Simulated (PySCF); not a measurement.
## From a computed spectrum to the compound

A species of 7 atoms with charge 2 has these harmonic modes (B3LYP, small Gaussian bases with core potentials, PySCF 2.14.0):

| cm⁻¹ | km/mol | symmetry |
| --- | --- | --- |
| 73 | 20.7 | πu |
| 73 | 20.7 | πu |
| 183 | 0.0 | πg |
| 183 | 0.0 | πg |
| 218 | 57.3 | πu |
| 218 | 57.3 | πu |
| 478 | 0.0 | σg+ |
| 566 | 18.1 | σu+ |
| 819 | 0.0 | πg |
| 819 | 0.0 | πg |
| 821 | 36.4 | πu |
| 821 | 36.4 | πu |
| 2085 | 1298.6 | σu+ |
| 2090 | 0.0 | σg+ |
| 3311 | 440.5 | σu+ |
| 3313 | 0.0 | σg+ |

(1) Which species is it, and in which structure?

## Answers

(1) [Pb(CCH)2]2+ (singlet):
```xyz
7

Pb    0.0000    0.0000    0.0000
C     1.9914    0.0000    0.0000
C     3.2156    0.0000    0.0000
H     4.3081    0.0000    0.0000
C    -1.9914    0.0000    0.0000
C    -3.2156    0.0000    0.0000
H    -4.3081    0.0000    0.0000
```
Ideal gas at 298.15 K and 1 bar: S = 329.2 J/(mol K), Cp = 96.8 J/(mol K), H − H(0 K) = 20.6 kJ/mol (rigid rotor, harmonic modes, spin degeneracy alone). 
 Other answers can fit too; this one was computed.

Timing: the PySCF run behind this (7 atoms in its input) needed 42 s of wall time on 2 threads of Arm Neoverse N1. The host was shared with other jobs.
